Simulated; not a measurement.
A set of 12 reactions (redistribution), with CCSD(T)/CBS values in kJ/mol:

```
                                                                                                     reaction      ΔE
                                                    `C=CN[SiH2]C` + `B[SiH2]Cl` → `C[SiH2][SiH2]Cl` + `BNC=C`  -121.0
                                      `[NH2][SnH]([OH])[F]` + `O=C=NBCl` → `[NH2][SnH]([OH])[Cl]` + `O=C=NBF`   -87.2
                                         `B[Se][AlH][CH3]` + `O=[CH][GeH3]` → `B[Se]C=O` + `[CH3][AlH][GeH3]`    77.6
                              `[SiH3][O][InH][Br]` + `B[SiH2][SiH3]` → `[Br][InH2]` + `B[SiH]([SiH3])O[SiH3]`   -34.6
                                            `CB[Te][AlH2]` + `CB(F)[SiH3]` → `F[B]([AlH2])[SiH3]` + `CB[Te]C`   197.4
                              `C[O][SnH]([F])[Cl]` + `C=C([SiH3])Br` → `[F][SnH]([Cl])[Br]` + `C=C([SiH3])OC`   -67.6
                                              `C[O][Sc]([F])[F]` + `CB(O)S` → `[CH3][Sc]([F])[F]` + `COB(O)S`    80.0
                              `[SiH3]C[SiH2][SeH]` + `[CH3][AlH][CH3]` → `[CH3][AlH][SiH2][SeH]` + `CC[SiH3]`    54.1
                                       `S=CB(S)Cl` + `[OH][GeH2][CH2]Cl` → `S=CBS` + `[OH][GeH]([Cl])[CH2]Cl`   -11.9
                                                  `C=C[SiH](C)S` + `B[SiH2]Cl` → `B[SiH](C)S` + `C=C[SiH2]Cl`     3.0
                                                    `NB(Cl)Br` + `C[SiH](Cl)Br` → `ClB(Br)Br` + `C[SiH](N)Cl`    94.6
`[F][Nb]([F])(=[S])[Cl]` + `[OH][Ti]([OH])([Cl])[Cl]` → `[OH][Nb]([F])(=[S])[Cl]` + `[OH][Ti]([F])([Cl])[Cl]`   -16.6
```

Calculated with an electronic-structure code (gas phase, PBE0-D4/def2-TZVP geometries, no zero-point term in ΔE). CBS: MP2 limit from def2 TZ/QZ plus the TZ coupled-cluster correction, frozen cores. This one scheme is used for every species. DFT in def2-TZVPP. B3LYP here is the variant with VWN-RPA as its local correlation; programs differ in this. Elements past krypton have def2 core potentials. For Br, Ge, In, Nb, Sc, Se, Sn, Te, Ti outer-core shells are correlated without core-valence functions, which leaves a few kJ/mol of doubt a bond. Scalar relativity is left out up to krypton. One conformer a species, not always the lowest. Close contacts that the SMILES don't draw, and that count in the energies: H···Al 1.94 Å in `B[Se][AlH][CH3]`.

(1) Give the mean, mean absolute and largest difference (level minus CCSD(T)/CBS, kJ/mol) for: B3LYP-D4, ωB97X-V, ωB97M-V, B2PLYP, PBE0, B3LYP, HF/def2-TZVPP, MP2/def2-TZVPP, SCS-MP2/def2-TZVPP, CCSD/def2-TZVPP, CCSD(T)/def2-TZVPP, MP2/def2-QZVPP, HF/CBS(def2), MP2/CBS(def2). (An estimate is asked.)

The largest T1 diagnostic in the set is 0.024, for `[OH][Ti]([OH])([Cl])[Cl]` (customary mark 0.02).

CCSD(T)/CBS is a level of theory with its own doubt, and the functionals carry their triple-zeta basis error, so these figures describe this set and don't rank the functionals.

## Answers

(1) The program gave:
```json
{"level": "B3LYP-D4", "mean": "-3.8", "mean absolute": "4.9", "largest": "-17.4"}
{"level": "ωB97X-V", "mean": "-1.8", "mean absolute": "3.3", "largest": "-8.7"}
{"level": "ωB97M-V", "mean": "-1.0", "mean absolute": "4.1", "largest": "-11.4"}
{"level": "B2PLYP", "mean": "-1.6", "mean absolute": "3.4", "largest": "-12.4"}
{"level": "PBE0", "mean": "-4.4", "mean absolute": "6.0", "largest": "-16.0"}
{"level": "B3LYP", "mean": "-4.4", "mean absolute": "5.8", "largest": "-20.8"}
{"level": "HF/def2-TZVPP", "mean": "-4.2", "mean absolute": "11.9", "largest": "-20.4"}
{"level": "MP2/def2-TZVPP", "mean": "2.3", "mean absolute": "3.3", "largest": "12.1"}
{"level": "SCS-MP2/def2-TZVPP", "mean": "1.2", "mean absolute": "2.6", "largest": "6.8"}
{"level": "CCSD/def2-TZVPP", "mean": "-1.6", "mean absolute": "2.5", "largest": "-7.4"}
{"level": "CCSD(T)/def2-TZVPP", "mean": "-1.2", "mean absolute": "1.8", "largest": "-4.1"}
{"level": "MP2/def2-QZVPP", "mean": "3.1", "mean absolute": "3.4", "largest": "12.0"}
{"level": "HF/CBS(def2)", "mean": "-4.0", "mean absolute": "11.6", "largest": "-20.7"}
{"level": "MP2/CBS(def2)", "mean": "3.5", "mean absolute": "3.7", "largest": "12.6"}
```

Wall times of runs on species here (4 to 14 atoms): PBE0-D4/def2-TZVPP single point (47 runs), 1.1 to 8.5 s each on 2 to 4 threads, plus one NVIDIA H100 GPU for one of the runs; wB97X-V/def2-TZVPP single point (47 runs), 2.8 to 22 s each on 2 to 4 threads, plus one NVIDIA H100 GPU for one of the runs; wB97M-V/def2-TZVPP single point (47 runs), 3.9 to 31 s each on 2 to 4 threads, plus one NVIDIA H100 GPU for one of the runs; MP2/def2-QZVPP single point (42 runs), 4.5 to 59 s each on 2 to 4 threads, plus one NVIDIA H100 GPU for one of the runs; PBE0-D4/def2-TZVP relaxation (47 runs), 8 s to 3.3 min each on 2 to 4 threads, plus one NVIDIA H100 GPU for 3 of the runs; PBE0-D4/def2-TZVP vibrational analysis (38 runs), 12 s to 7.8 min each on 2 to 4 threads, plus one NVIDIA H100 GPU for one of the runs. They ran on various AMD EPYC, Arm Neoverse and Intel Xeon processors (where recorded). Some hosts and some GPUs were shared with other jobs. The program was a development build.
